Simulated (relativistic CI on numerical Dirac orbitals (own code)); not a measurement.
# Energy levels of Md58+

Method of calculation: Dirac-Coulomb-Breit CI, separate exchange-only KLI orbitals for each configuration, QED by a radiative potential, unscaled Slater integrals (own radial code, finite nucleus).

Configurations in the expansion (outside the closed core [Ar] 3d10): 4s2.4p6.4d7, 4s2.4p6.4d6.4f, 4s2.4p5.4d8, 4s2.4p5.4d7.4f, 4s.4p6.4d8, 4s.4p6.4d7.4f, 4s2.4p6.4d6.5s, 4s2.4p6.4d5.4f.5s, 4s2.4p6.4d6.5p, 4s2.4p5.4d7.5s, 4s2.4p6.4d6.5f, 4s2.4p6.4d5.5s.5p, 4p6.4d8.4f, 4s2.4p6.4d6.6s, 4s.4p6.4d7.5s, 4p6.4d9, 4p5.4d10, 4p5.4d9.4f, 4s2.4p6.4d5.5s2, 4s2.4p6.4d4.4f.5s2, 4s2.4p5.4d5.4f.5s2, 4s.4p6.4d5.4f.5s2, 4p6.4d8.5s, 4p5.4d9.5s, 4p5.4d8.4f.5s, 4p6.4d7.5s2, 4p6.4d6.4f.5s2, 4p5.4d8.5s2, 4p5.4d7.4f.5s2. Double excitations out of closed p, d and f shells are left out; levels of such configurations are missing from the list, as are those of other unlisted configurations, and high levels can miss mixing partners.

The lowest level is 4s2.4p6.4d7 4F_9/2, with 53 % of that term; Hund's rules for 4s2.4p6.4d7 give 4F with J = 9/2, in agreement.

| No. | Configuration | Term | J | E (eV) | % | Landé g | jj configuration (%) |
| --- | --- | --- | --- | --- | --- | --- | --- |
| 1 | 4s2.4p6.4d7 | 4F | 9/2 | 0.000 | 53 | 1.205 | 4d5/2^3 (99) |
| 2 | 4s2.4p6.4d7 | 2P | 3/2 | 8.295 | 49 | 1.202 | 4d5/2^3 (99) |
| 3 | 4s2.4p6.4d7 | 2D | 5/2 | 14.003 | 52 | 1.205 | 4d5/2^3 (99) |
| 4 | 4s2.4p6.4d7 | 4F | 7/2 | 88.751 | 81 | 1.168 | 4d3/2^3 4d5/2^4 (99) |
| 5 | 4s2.4p6.4d7 | 4F | 9/2 | 92.838 | 40 | 1.115 | 4d3/2^3 4d5/2^4 (99) |
| 6 | 4s2.4p6.4d7 | 4P | 3/2 | 95.333 | 38 | 1.049 | 4d3/2^3 4d5/2^4 (99) |
| 7 | 4s2.4p6.4d7 | 4P | 5/2 | 96.643 | 56 | 1.371 | 4d3/2^3 4d5/2^4 (99) |
| 8 | 4s2.4p6.4d7 | 2P | 1/2 | 97.449 | 51 | 1.632 | 4d3/2^3 4d5/2^4 (99) |
| 9 | 4s2.4p6.4d7 | 2H | 11/2 | 98.212 | 99 | 1.081 | 4d3/2^3 4d5/2^4 (99) |
| 10 | 4s2.4p6.4d7 | 2F | 7/2 | 103.199 | 61 | 1.045 | 4d3/2^3 4d5/2^4 (99) |
| 11 | 4s2.4p6.4d7 | 2F | 5/2 | 105.218 | 56 | 1.020 | 4d3/2^3 4d5/2^4 (99) |
| 12 | 4s2.4p6.4d7 | 2D | 3/2 | 118.167 | 88 | 0.812 | 4d3/2^3 4d5/2^4 (99) |
| 13 | 4s2.4p6.4d7 | 4F | 5/2 | 182.158 | 69 | 1.079 | 4d3/2^2 4d5/2^5 (99) |
| 14 | 4s2.4p6.4d7 | 4P | 3/2 | 184.817 | 37 | 1.136 | 4d3/2^2 4d5/2^5 (99) |
| 15 | 4s2.4p6.4d7 | 2H | 9/2 | 187.912 | 55 | 1.004 | 4d3/2^2 4d5/2^5 (99) |
| 16 | 4s2.4p6.4d7 | 4P | 1/2 | 188.637 | 51 | 1.686 | 4d3/2^2 4d5/2^5 (100) |
| 17 | 4s2.4p6.4d7 | 2G | 7/2 | 189.457 | 47 | 1.027 | 4d3/2^2 4d5/2^5 (99) |
| 18 | 4s2.4p6.4d7 | 2D | 5/2 | 205.670 | 64 | 1.164 | 4d3/2^2 4d5/2^5 (99) |
| 19 | 4s2.4p6.4d7 | 2D | 3/2 | 280.375 | 49 | 0.817 | 4d3/2 4d5/2^6 (99) |
| 20 | 4s2.4p6.4d6.4f | 4G° | 9/2 | 321.651 | 22 | 1.080 | 4d5/2^2 4f5/2 (99) |
| 21 | 4s2.4p6.4d6.4f | 4F° | 7/2 | 325.820 | 20 | 1.144 | 4d5/2^2 4f5/2 (97) |
| 22 | 4s2.4p6.4d6.4f | 4H° | 11/2 | 325.999 | 21 | 1.113 | 4d5/2^2 4f5/2 (95) |
| 23 | 4s2.4p6.4d6.4f | 4D° | 5/2 | 328.271 | 20 | 1.211 | 4d5/2^2 4f5/2 (98) |
| 24 | 4s2.4p6.4d6.4f | 4D° | 3/2 | 329.095 | 26 | 1.078 | 4d5/2^2 4f5/2 (98) |
| 25 | 4s2.4p6.4d6.4f | 4D° | 1/2 | 329.240 | 55 | 0.364 | 4d5/2^2 4f5/2 (97) |
| 26 | 4s2.4p6.4d6.4f | 2F° | 5/2 | 331.767 | 24 | 1.023 | 4d5/2^2 4f5/2 (98) |
| 27 | 4s2.4p6.4d6.4f | 2I° | 13/2 | 331.959 | 23 | 1.083 | 4d5/2^2 4f5/2 (97) |
| 28 | 4s2.4p6.4d6.4f | 4P° | 3/2 | 333.317 | 17 | 1.340 | 4d5/2^2 4f5/2 (96) |
| 29 | 4s2.4p6.4d6.4f | 2H° | 9/2 | 335.092 | 23 | 1.046 | 4d5/2^2 4f5/2 (97) |
| 30 | 4s2.4p6.4d6.4f | 2G° | 7/2 | 337.506 | 20 | 1.051 | 4d5/2^2 4f5/2 (95) |

Energies count from the lowest computed level; ° marks odd parity. Filled j subshells are mostly left out of the jj labels.

The mean weight of the leading LS term, summed over parents, in these 30 levels is 46 %, and that of the leading jj configuration (from the same eigenvectors) 98 %, so jj coupling describes them better and the LS labels are nominal.

At this charge energies of transitions that change n are usually good to better than 1 %, and those within a shell (Δn = 0) to a few per cent.

LS names give the leading component of a level, which can be under half, so a name can repeat, a term be missing and a line seem to break the LS rules.

Cost: the calculation behind this needed 21 s of wall time on one thread of Arm Neoverse N1. The host was shared with other jobs.
